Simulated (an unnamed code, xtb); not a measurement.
One start relaxed at several levels (xtb for GFN2-xTB, else the unnamed code in def2-TZVP; the unnamed code runs restricted): isotetrasilane (intended: SMILES [SiH3][SiH]([SiH3])[SiH3]), flat 2D drawing taken as the geometry.

```xyz
14

Si    -0.9123    -1.4121     1.7504
Si    -0.6493     0.2045     0.0967
Si    -0.3862     1.8210    -1.5569
Si     1.5486    -0.4880    -0.2305
H     -1.0778    -2.4290     2.7907
H     -2.2962    -0.9761     1.9565
H      0.4408    -1.9688     1.6729
H     -2.0505     0.6459     0.3054
H     -0.2206     2.8387    -2.5980
H     -1.7699     2.2569    -1.3509
H      1.0070     1.5125    -1.8882
H      2.9318    -0.9237    -0.4364
H      1.8817     0.4694    -1.2893
H      1.5528    -1.5513     0.7778
```
Charge 0, spin multiplicity 1.

The start has about C2v symmetry, which a relaxation tends to keep; saddle points are then followed down their imaginary modes, and whether a run stops on one can hang on numerical noise. Bonds are judged by distance (1.2 times the sum of covalent radii, 1.32 for bridging hydrogen, 1.5 where pieces are held stiffly; atoms across a flat four-ring of two O, N, S or halogen bridges, and doubly bridged s-block atoms, are not joined).

```tsv
level	first stationary point	lowering from it (kcal/mol)	final structure	point group	Si–Si bonds (Å)	Si–H bonds (Å)	lowest mode (cm⁻¹)	rough cost (core-s, shared machine)
GFN2-xTB	minimum	0.0	same bonds	C1	2.328	1.465 to 1.484	33	-
PBE-D3(BJ)	first-order saddle, 84i cm⁻¹	0.8	same bonds	C3v	2.345	1.497 to 1.502	72	500
PBE0-D3(BJ)	saddle of order 5, the four largest 2522i, 1152i, 661i, 319i cm⁻¹ (imaginary values smaller than 40i cm⁻¹ count as noise)	230.6	same bonds	C3v	[?]	[?]	74	1000
```

Estimate the withheld PBE0-D3(BJ) entries.


- PBE0-D3(BJ), Si–Si bonds (Å): 2.337
- PBE0-D3(BJ), Si–H bonds (Å): 1.488 to 1.493

GFN2-xTB: The run left the plane of its flat start without a push: numerical noise or an electronic solution of lower symmetry broke it.
PBE-D3(BJ): At the first point: The run left the plane of its flat start without a push: numerical noise or an electronic solution of lower symmetry broke it.
PBE0-D3(BJ): At the first point: An imaginary wavenumber of thousands of cm⁻¹ is too large for a motion of nuclei on one smooth surface; it usually comes from a determinant near an instability or a crossing of states.
PBE0-D3(BJ): So large a drop along so stiff a mode may mean that the electronic configuration changes on the way.
